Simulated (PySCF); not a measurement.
These 7 structures share the formula C8H11BO. Theory: PBE0-D3(BJ)/def2-SVP geometry optimisation, gas phase in PySCF 2.14.0. One conformer each; no zero-point energy, no entropy. No frequencies were run at this level. Point groups hold within 0.08 Å.

Task: Order them by energy at this level, lowest first, and give relative energies in kJ/mol.
A. `[CH2:1]=[CH:2][CH2:3][B:4]([CH3:5])[c:6]1[cH:7][cH:8][cH:9][o:10]1` with C1–C2–C3–B4 -91°, C2–C3–B4–C5 -83°, C3–B4–C6–C7 -174°
B. `[CH3:1][CH2:2][O:3][C:4]1=[CH:5][BH:6][CH:7]=[CH:8][CH:9]=[CH:10]1` with C1–C2–O3–C4 -179°, C2–O3–C4–C5 179°
C. `[CH3:1][B:2]([CH3:3])[c:4]1[cH:5][cH:6][c:7]([OH:8])[cH:9][cH:10]1` with C6–C7–O8–H 0°
D. `[CH3:1][CH2:2][O:3][BH:4][c:5]1[cH:6][cH:7][cH:8][cH:9][cH:10]1` with C1–C2–O3–B4 -107°, C2–O3–B4–C5 177°, O3–B4–C5–C6 180°
E. `[CH3:1][O:2][C:3]1=[CH:4][CH:5]=[CH:6][CH:7]=[CH:8][B:9]1[CH3:10]` with C1–O2–C3–C4 0°
F. `[CH3:1][CH2:2][CH2:3][C:4]#[C:5][C:6]#[C:7][BH:8][O:9][CH3:10]` with C1–C2–C3–C4 -179°, C7–B8–O9–C10 180°
G. `[cH:1]1[cH:2][o:3][c:4]([B:5]2[CH2:6][CH2:7][CH2:8][CH2:9]2)[cH:10]1` with O3–C4–B5–C6 4°, C4–B5–C6–C7 -171°, B5–C6–C7–C8 -30°, C6–C7–C8–C9 39°, C7–C8–C9–B5 -32°

Result: D (0.0), C (62.2), G (116.3), E (194.9), A (197.5), B (230.2), F (344.7).

As drawn, the lowest has an aromatic ring, which the highest lacks; the highest has a C≡C bond, which the lowest lacks. Neighbours about 10 kJ/mol apart or less (COC1=CC=CC=CB1C and C=CCB(C)c1ccco1) can change places with a better method, another conformer or zero-point energy.

| SMILES | E (Eh) | E rel (kJ/mol) | dipole (D) | point group | A, B, C (MHz) |
| --- | --- | --- | --- | --- | --- |
| CCOBc1ccccc1 | -410.82690 | 0.0 | 1.00 | C1 | 4043, 589.7, 537.9 |
| CB(C)c1ccc(O)cc1 | -410.80321 | 62.2 | 1.70 | – | 3292, 738.6, 607.8 |
| c1coc(B2CCCC2)c1 | -410.78259 | 116.3 | 1.35 | C1 | 3805, 745.1, 636.6 |
| COC1=CC=CC=CB1C | -410.75267 | 194.9 | 2.47 | near Cs | 1915, 1141, 721.7 |
| C=CCB(C)c1ccco1 | -410.75168 | 197.5 | 1.23 | C1 | 2070, 969.7, 750.8 |
| CCOC1=CBC=CC=C1 | -410.73923 | 230.2 | 4.01 | Cs | 3360, 736.6, 608.8 |
| CCCC#CC#CBOC | -410.69562 | 344.7 | 0.63 | near Cs | 7394, 273.8, 265.8 |

Time and hardware: 7 timed runs behind this (PBE0-D3(BJ)/def2-SVP geometry optimisation; inputs of 21 atoms) needed 1.9 to 11 min of wall time each (median 3.4 min), on one thread of Arm Neoverse V1 or Arm Neoverse V2 (where recorded). Some hosts were shared with other jobs, which can slow a run.
